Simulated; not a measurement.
H2N, charge -1, singlet, geometry from GFN2-xTB (a state made from the parent by changing its charge) (a gas-phase anion, which may not be bound at this level).

The input:
Input:
```yaml
crystal:
  periodic: [false, false, false]
  atoms:
    - {symbol: N, position_ang: [0.00830871, 0.14420838, 0.03600876]}
    - {symbol: H, position_ang: [-0.83900747, -0.45692595, -0.13059056]}
    - {symbol: H, position_ang: [0.78084648, -0.55253269, -0.12147079]}
basis:
  gaussian:
    orbitals: aug-cc-pVDZ
hamiltonian:
  xc: r2scan
total_charge: -1
```

Q: What does this run give for the total energy, number of basis functions?

A: 
```json
{
 "total_energy": "-55.8766 Eh",
 "number_of_basis_functions": "41"
}
```

A gas-phase anion may not be bound at this level; its values then depend on the basis.
